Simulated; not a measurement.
Species: the lanthanum ion La4+. Configuration: [Kr] 4d10 5s2 5p4 5d1 (not the ground configuration). All-electron calculation, Dirac Kohn-Sham, BP86, spin-unpolarised, spherical densities, finite nucleus; open shells fill j = l - 1/2 first; Fermi nuclear charge, rms radius 4.855 fm. Program: a radial shooting solver on a logarithmic mesh with Libxc functionals.

Radial electron density D(r) = 4 pi r^2 rho(r):

r (bohr)  D(r) (e/bohr)
0.002403          10.98
0.003179          16.72
0.00424           25.01
0.005656          35.94
0.007483          48.61
0.009981          61.97
0.01321           72.17
0.01761           76.17
0.02349           72.64
0.03108           67.15
0.04146           69.66
0.05485           84.00
0.07316           97.27
0.09758           90.09
0.1291            73.46
0.1722            75.99
0.2297            83.50
0.3039            59.46
0.4053            31.38
0.5363            32.77
0.7153            31.06
0.954             16.02
1.262             8.332
1.684             5.636
2.245             2.429
2.971            0.5436
3.963           0.05683
5.243          0.002909

D(r) has 4 maxima, at r = 0.0176, 0.0774, 0.219, 0.609 bohr, and minima at 0.0342, 0.144, 0.446 bohr, inside which lie 2.03, 11.21, 28.93 electrons.

The run behind this needed 0.2 s of wall time on one thread (processor not recorded).
